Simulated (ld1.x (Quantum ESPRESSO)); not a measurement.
F (Z = 9): ultrasoft pseudisation with PBE, scalar-relativistic reference atom.

Input for ld1.x (Quantum ESPRESSO) 7.5:

```
&input
   title='F', zed=9., rel=1, dft='PBE', iswitch=3,
   config='[He] 2s1.75 2p5.25 3d-2',
   nld=3, rlderiv=1.35, eminld=-4.0, emaxld=5.0, deld=0.02
 /
 &inputp
   pseudotype=3, tm=.true., lloc=-1, rcloc=1.00,
   nlcc=.true.,
   which_augfun='PSQ', rmatch_augfun=0.45,
   file_pseudopw='F.UPF', file_wfcaegen='ae.wfc', file_wfcncgen='nc.wfc', file_beta='beta', file_chi='chi', file_wfcusgen='us.wfc'
 /
5
2S  1  0   1.75   0.00  0.45  0.50  0.0
2S  1  0   0.00  -0.60  0.45  0.50  0.0
2P  2  1   5.25   0.00  1.00  1.25  0.0
2P  2  1   0.00  -0.45  1.00  1.25  0.0
3D  3  2  -2.00   0.45  0.80  1.00  0.0
 &test
   configts(1)='2s1.75 2p5.25'
 /
```

Command:

```bash
ld1.x < F.in > F.out
```

Resulting log (shortened: banner, matrices, multipoles, cross overlaps and the repeated all-electron block are left out):

```
[... start of the log left out ...]
       (This warning will only be printed once per wavefunction)

       Zero norm: self consistency problem; state:  2 (l=  1, j=0.0)
       Zero norm: self consistency problem; state:  1 (l=  0, j=0.0)
       Zero norm: self consistency problem; state:  2 (l=  1, j=0.0)
       Zero norm: self consistency problem; state:  1 (l=  0, j=0.0)
       Zero norm: self consistency problem; state:  2 (l=  1, j=0.0)
       Zero norm: self consistency problem; state:  1 (l=  0, j=0.0)
       Zero norm: self consistency problem; state:  2 (l=  1, j=0.0)
       Zero norm: self consistency problem; state:  1 (l=  0, j=0.0)
       Zero norm: self consistency problem; state:  2 (l=  1, j=0.0)
       Zero norm: self consistency problem; state:  1 (l=  0, j=0.0)
       Zero norm: self consistency problem; state:  2 (l=  1, j=0.0)
       Zero norm: self consistency problem; state:  1 (l=  0, j=0.0)
       Zero norm: self consistency problem; state:  2 (l=  1, j=0.0)
       Zero norm: self consistency problem; state:  1 (l=  0, j=0.0)
       Zero norm: self consistency problem; state:  2 (l=  1, j=0.0)
       Zero norm: self consistency problem; state:  1 (l=  0, j=0.0)
       Zero norm: self consistency problem; state:  2 (l=  1, j=0.0)
       Zero norm: self consistency problem; state:  1 (l=  0, j=0.0)
       Zero norm: self consistency problem; state:  2 (l=  1, j=0.0)
       Zero norm: self consistency problem; state:  1 (l=  0, j=0.0)
       Zero norm: self consistency problem; state:  2 (l=  1, j=0.0)
       Zero norm: self consistency problem; state:  1 (l=  0, j=0.0)
       Zero norm: self consistency problem; state:  2 (l=  1, j=0.0)
       Zero norm: self consistency problem; state:  1 (l=  0, j=0.0)
       Zero norm: self consistency problem; state:  2 (l=  1, j=0.0)
       Zero norm: self consistency problem; state:  1 (l=  0, j=0.0)
       Zero norm: self consistency problem; state:  2 (l=  1, j=0.0)

 %%%%%%%%%%%%%%%%%%%%%%%%%%%%%%%%%%%%%%%%%%%%%%%%%%%%%%%%%%%%%%%%%%%%%%%%%%%%%%
     Error in routine run_pseudo (1):
     Errors in PS-KS equation
 %%%%%%%%%%%%%%%%%%%%%%%%%%%%%%%%%%%%%%%%%%%%%%%%%%%%%%%%%%%%%%%%%%%%%%%%%%%%%%

     stopping ...
```

The run stopped because the pseudo-atom solver did not find the valence states with the expected number of nodes, which is the usual sign of a ghost state.

The run took about 0.94 s on one core of a shared server CPU.
